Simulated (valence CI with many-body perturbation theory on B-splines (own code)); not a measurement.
Which ion has this spectrum?

A relativistic CI+MBPT calculation for an atom or ion with 34 electrons gives these levels (eV):

```tsv
J	Parity	E	g
2	even	0.00	1.33
0	even	14.09	
2	odd	258.39	1.05
0	odd	263.24	
1	odd	264.69	1.08
3	odd	265.04	1.07
4	odd	366.45	1.24
2	odd	373.98	1.22
3	odd	389.47	1.21
1	odd	395.91	1.06
2	even	521.98	0.77
0	even	536.99	
1	even	541.94	1.49
2	even	548.23	1.15
```

The energies are calculated, and their last digits are not significant.

(1) Which is it?
A. Fm66+
B. No68+
C. Rf70+
D. Db71+

Results:

(1) B. No68+, ground level (4s^2 4p1/2^2 4p3/2^2) J=2.

The calculation behind this took 12 min (wall time) on one thread of Intel Xeon at 2.3 GHz. The host was shared with other jobs, which can slow a run.
